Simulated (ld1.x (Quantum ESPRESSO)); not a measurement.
## boron PAW: all-electron and pseudo phase curves

```json
{
 "Element": "boron (B)",
 "Generator": "ld1.x (Quantum ESPRESSO) 7.5",
 "Type": "PAW",
 "Functional": "PBEsol",
 "Relativity": "non-relativistic",
 "Frozen core": "[He]",
 "Valence charge": "3",
 "Reference configuration": "2s1 2p0 (charge +2)",
 "Partial waves": "2s (bound): rcut 1.30, rcutus 1.65 bohr; 2s channel at -1.35 Ry: rcut 1.30, rcutus 1.65 bohr; 2p (bound, empty): rcut 1.40, rcutus 1.80 bohr; 2p channel at -1.45 Ry: rcut 1.40, rcutus 1.80 bohr",
 "Local potential": "all-electron potential smoothed inside 1.45 bohr (lloc = -2)",
 "Core correction": "Bessel-smoothed model core inside 1.00 bohr",
 "Augmentation charge": "PSQ, inside the norm-conserving radii"
}
```

The phase is arctan(r·u′/u) with u = r·R(r), unwrapped; energies in Ry, scanned from -4 to 5 Ry. A pole is an energy at which the radial function vanishes at the test radius. The pseudo phase is shifted by a multiple of π to meet the all-electron one at the reference energy, and phase errors are pseudo minus all-electron; the curves can meet again beyond the range given. Levels narrower than the energy grid can be missing from the lists of poles.

| channel | radius (bohr) | reference energy (Ry) | poles, all-electron | poles, pseudo | unbroken range about the reference energy with phases within 0.05 rad | phase error 1 Ry above the reference energy (rad) |
| --- | --- | --- | --- | --- | --- | --- |
| s | 1.96 | -2.30 | -0.63 | -0.63 | below 3.6 | -0.000 |
| p | 1.96 | -1.86 | -0.63 | -0.62 | below 2.4 | +0.000 |

Phases in the s channel:

```json
{"E (Ry)": "-4.00", "all-electron": "1.052", "pseudo": "1.052"}
{"E (Ry)": "-3.76", "all-electron": "0.980", "pseudo": "0.980"}
{"E (Ry)": "-3.52", "all-electron": "0.877", "pseudo": "0.877"}
{"E (Ry)": "-3.28", "all-electron": "0.720", "pseudo": "0.720"}
{"E (Ry)": "-3.04", "all-electron": "0.467", "pseudo": "0.467"}
{"E (Ry)": "-2.80", "all-electron": "0.072", "pseudo": "0.072"}
{"E (Ry)": "-2.56", "all-electron": "-0.417", "pseudo": "-0.417"}
{"E (Ry)": "-2.32", "all-electron": "-0.822", "pseudo": "-0.822"}
{"E (Ry)": "-2.08", "all-electron": "-1.083", "pseudo": "-1.083"}
{"E (Ry)": "-1.84", "all-electron": "-1.246", "pseudo": "-1.246"}
{"E (Ry)": "-1.60", "all-electron": "-1.354", "pseudo": "-1.354"}
{"E (Ry)": "-1.36", "all-electron": "-1.431", "pseudo": "-1.431"}
{"E (Ry)": "-1.12", "all-electron": "-1.488", "pseudo": "-1.488"}
{"E (Ry)": "-0.88", "all-electron": "-1.533", "pseudo": "-1.533"}
{"E (Ry)": "-0.64", "all-electron": "-1.570", "pseudo": "-1.570"}
{"E (Ry)": "-0.40", "all-electron": "-1.601", "pseudo": "-1.602"}
{"E (Ry)": "-0.16", "all-electron": "-1.630", "pseudo": "-1.630"}
{"E (Ry)": "0.08", "all-electron": "-1.655", "pseudo": "-1.656"}
{"E (Ry)": "0.32", "all-electron": "-1.680", "pseudo": "-1.680"}
{"E (Ry)": "0.56", "all-electron": "-1.704", "pseudo": "-1.704"}
{"E (Ry)": "0.80", "all-electron": "-1.727", "pseudo": "-1.728"}
{"E (Ry)": "1.04", "all-electron": "-1.751", "pseudo": "-1.752"}
{"E (Ry)": "1.28", "all-electron": "-1.777", "pseudo": "-1.778"}
{"E (Ry)": "1.52", "all-electron": "-1.804", "pseudo": "-1.806"}
{"E (Ry)": "1.76", "all-electron": "-1.835", "pseudo": "-1.837"}
{"E (Ry)": "2.00", "all-electron": "-1.870", "pseudo": "-1.872"}
{"E (Ry)": "2.24", "all-electron": "-1.910", "pseudo": "-1.914"}
{"E (Ry)": "2.48", "all-electron": "-1.959", "pseudo": "-1.964"}
{"E (Ry)": "2.72", "all-electron": "-2.019", "pseudo": "-2.027"}
{"E (Ry)": "2.96", "all-electron": "-2.095", "pseudo": "-2.109"}
{"E (Ry)": "3.20", "all-electron": "-2.197", "pseudo": "-2.220"}
{"E (Ry)": "3.44", "all-electron": "-2.337", "pseudo": "-2.375"}
{"E (Ry)": "3.68", "all-electron": "-2.533", "pseudo": "-2.597"}
{"E (Ry)": "3.92", "all-electron": "-2.804", "pseudo": "-2.904"}
{"E (Ry)": "4.16", "all-electron": "-3.142", "pseudo": "-3.272"}
{"E (Ry)": "4.40", "all-electron": "-3.487", "pseudo": "-3.620"}
{"E (Ry)": "4.64", "all-electron": "-3.774", "pseudo": "-3.887"}
{"E (Ry)": "4.88", "all-electron": "-3.983", "pseudo": "-4.076"}
```

Run time: the calculation behind this needed 1.2 s of wall time on one thread (processor not recorded).
